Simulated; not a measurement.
The gradient vanishes at this geometry of B2H4.

```xyz
6

B     -0.3167    -0.0001    -0.7448
B      0.3167    -0.0001     0.7448
H      0.0926     0.7209    -1.6230
H     -1.2335    -0.7208    -1.0592
H     -0.0926     0.7209     1.6230
H      1.2335    -0.7208     1.0592
```
Charge 0, spin multiplicity 1.

Q: A frequency calculation with PBE/def2-TZVP, restricted follows. What does it show?

A: Minimum. Vibrational wavenumbers (cm⁻¹): 335, 335, 591, 875, 952, 952, 1070, 1145, 2493, 2513, 2560, 2560. Another start of this set ends 0.238 eV lower at this level (three-dimensional, 7 bonds (2 B with 4 neighbours, 2 H with 2 neighbours); C2v).
